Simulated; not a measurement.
All-electron atom: the actinium ion Ac15+ in [Xe] 4f14 5d6. Calculated with a radial shooting solver on a logarithmic mesh with Libxc functionals: scalar-relativistic Kohn-Sham, PBE, spin-unpolarised, spherical densities, point nucleus.

Normalised radial functions P(r) = r R(r), r in bohr:

r,4p,4f
0.001452,0.0173,0.0000
0.001663,0.0215,0.0000
0.001905,0.0267,0.0000
0.002183,0.0332,0.0000
0.002481,0.0407,0.0000
0.002842,0.0505,0.0000
0.003256,0.0625,0.0000
0.003731,0.0773,0.0000
0.004274,0.0953,0.0000
0.004897,0.1172,0.0000
0.00561,0.1437,0.0000
0.006377,0.1735,0.0001
0.007306,0.2109,0.0001
0.00837,0.2550,0.0002
0.009589,0.3062,0.0003
0.01099,0.3646,0.0004
0.01259,0.4300,0.0007
0.01442,0.5012,0.0011
0.01639,0.5716,0.0018
0.01878,0.6466,0.0029
0.02151,0.7164,0.0046
0.02465,0.7739,0.0074
0.02824,0.8096,0.0117
0.03235,0.8121,0.0183
0.03706,0.7692,0.0285
0.04212,0.6768,0.0426
0.04826,0.5151,0.0645
0.05529,0.2855,0.0962
0.06335,-0.0047,0.1412
0.07258,-0.3344,0.2035
0.08315,-0.6671,0.2874
0.09526,-0.9518,0.3967
0.1083,-1.1226,0.5253
0.124,-1.1463,0.6892
0.1421,-0.9683,0.8774
0.1628,-0.5822,1.0809
0.1865,-0.0266,1.2848
0.2137,0.6144,1.4696
0.2448,1.2264,1.6129
0.2783,1.6715,1.6904
0.3188,1.9239,1.6966
0.3653,1.9215,1.6191
0.4185,1.6992,1.4645
0.4794,1.3396,1.2509
0.5493,0.9416,1.0045
0.6293,0.5877,0.7542
0.7153,0.3358,0.5382
0.8195,0.1620,0.3468
0.9388,0.0671,0.2033
1.076,0.0234,0.1071
1.232,0.0067,0.0499
1.412,0.0016,0.0202
1.617,0.0003,0.0070
1.838,0.0000,0.0022
2.106,0.0000,0.0005
2.413,0.0000,0.0001
2.765,0.0000,0.0000

4p: eigenvalue -1199.8 eV, 2 radial nodes at r = 0.0632, 0.188 bohr, <r> = 0.362 bohr, 90 % of the charge inside 0.522 bohr. 4f: eigenvalue -565.35 eV, 0 radial nodes, <r> = 0.376 bohr, 90 % of the charge inside 0.584 bohr.

Time and hardware: the run behind this needed 0.17 s of wall time on one thread (processor not recorded).
